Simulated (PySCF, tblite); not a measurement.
Isomers of C6H8O2SSi. Computed values, GFN2-xTB/tblite, gas phase, harmonic and unscaled. This tight-binding method is rough: wavenumbers can miss measured ones by several per cent, in bad cases by 10 to 20. Modes of hydrogen on silicon can be 10 to 20 % off. One conformer each.

Electronic energies: PBE0/pcSseg-1 single points on the GFN2-xTB geometries (PySCF, gas phase).

```csv
SMILES,"electronic energy, lowest = 0 (kcal/mol)"
c1coc([C@@H]2CO[SiH2]S2)c1,6.9
O=C(C[SiH2]O)c1cccs1,0.0
C=C(C)[SiH2]SC(=C=O)C=O,51.5
```

Question: How do GFN2-xTB zero-point energies change the relative energies?

Answer: 
| SMILES | ZPE (kcal/mol) | of it from modes above 1550 cm⁻¹ | electronic (kcal/mol) | with ZPE, lowest = 0 (kcal/mol) | lowest mode (cm⁻¹) | rings |
| --- | --- | --- | --- | --- | --- | --- |
| O=C(C[SiH2]O)c1cccs1 | 76.8 | 35.9 | 0.0 | 0.0 | 35 | 1 |
| c1coc([C@@H]2CO[SiH2]S2)c1 | 79.7 | 35.4 | 6.9 | 9.8 | 32 | 2 |
| C=C(C)[SiH2]SC(=C=O)C=O | 75.5 | 40.3 | 51.5 | 50.2 | 14 | 0 |

The zero-point energies span 4.2 kcal/mol, from `C=C(C)[SiH2]SC(=C=O)C=O` to `c1coc([C@@H]2CO[SiH2]S2)c1`. The order is unchanged.

Question: And how do the electronic energies of GFN2-xTB itself compare?

Answer: `O=C(C[SiH2]O)c1cccs1` 26.6; `c1coc([C@@H]2CO[SiH2]S2)c1` 0.0; `C=C(C)[SiH2]SC(=C=O)C=O` 84.3 kcal/mol, lowest = 0. Against the energies above, taken from the same isomer `O=C(C[SiH2]O)c1cccs1`, the largest difference is 33.5 kcal/mol.

Wall time of the runs with 18 atoms in the input: PBE0/pcSseg-1 NMR shielding in PySCF (3 runs), 61 to 94 s each. They ran on one thread of Arm Neoverse N1 or Arm Neoverse V1. The times give a sense of scale. The hosts were shared with other jobs.
